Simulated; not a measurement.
`[NH2][GeH2][OH]` + `NCF` → `[OH][GeH2][NH]CF` + NH₃  (ligand exchange at a Ge–N bond)

Program: an electronic-structure code. Geometries: PBE0-D4/def2-TZVP. ΔE: electronic, gas phase. CCSD(T)/CBS is the MP2 limit (def2-TZVPP, def2-QZVPP) plus CCSD(T) − MP2 in def2-TZVPP, frozen cores. This one scheme is used for every species. DFT in def2-TZVPP. B3LYP here is the variant with VWN-RPA as its local correlation; programs differ in this. For Ge outer-core shells are correlated without core-valence functions, which leaves a few kJ/mol of doubt a bond. Scalar relativity is left out up to krypton. One conformer a species, not always the lowest.

(1) Is it downhill or uphill in electronic energy at CCSD(T)/CBS, and by how much? (Best estimate.)

(2) What do these levels give: PBE-D4, B97M-V, r2SCANh-D4, r2SCAN0-D4, CAM-B3LYP-D4, ωB97M-V, PBE-QIDH, r2SCAN, B3LYP, r2SCANh, r2SCAN0, SCS-MP2/def2-TZVPP? (An estimate is asked.)

(3) What do rigid-rotor, harmonic-oscillator terms from PBE0-D4/def2-TZVP frequencies (298.15 K, 1 bar) make of the CCSD(T)/CBS value? (Best estimate.)

Largest T1 diagnostic among the species: 0.012.

## Answers

(1) The program gave: Downhill: ΔE = -13.1 kJ/mol.

(2) The program gave: PBE-D4 -11.9, B97M-V -11.3, r2SCANh-D4 -10.7, r2SCAN0-D4 -9.8, CAM-B3LYP-D4 -10.9, ωB97M-V -12.2, PBE-QIDH -9.8, r2SCAN -10.1, B3LYP -6.3, r2SCANh -9.5, r2SCAN0 -8.5, SCS-MP2/def2-TZVPP -12.6 kJ/mol.

(3) Computed: ΔZPE = -1.9 kJ/mol, ΔH = -13.2 kJ/mol, ΔS = -22 J/(mol·K), ΔG = -6.5 kJ/mol.

In def2-TZVPP, CCSD(T) changes the Hartree–Fock value by −11.9 kJ/mol (the triples alone add −2.1 kJ/mol) and MP2 changes it by −12.5 kJ/mol. The D4 term adds −5.7 kJ/mol with B3LYP and −3.3 kJ/mol with PBE0; it sums over pairs of atoms, weighted by their polarisabilities, and B3LYP, whose exchange is more repulsive, gets the larger term. Leaving LDA and LC-ωPBE aside and taking each functional with its dispersion term where it has one, the values, not all of them listed here, spread over 4.2 kJ/mol, from BLYP-D4 to B2PLYP. LDA lies −3.1 kJ/mol from PBE without D4.

Wall-clock times of runs on species here (4 to 11 atoms): BLYP-D4/def2-TZVPP single point (4 runs), 0.46 to 2.4 s each; PBE0-D4/def2-TZVPP single point (4 runs), 0.46 to 3.7 s each; r2SCANh-D4/def2-TZVPP single point (4 runs), 1.2 to 6 s each; B97M-V/def2-TZVPP single point (4 runs), 1.2 to 12 s each; PBE0-D4/def2-TZVP relaxation (4 runs), 2.4 to 44 s each; PBE0-D4/def2-TZVP vibrational analysis (4 runs), 7.5 s to 3.1 min each. They ran on 2 to 4 threads of various AMD EPYC and Arm Neoverse processors. The hosts were shared with other jobs. The program was a development build.
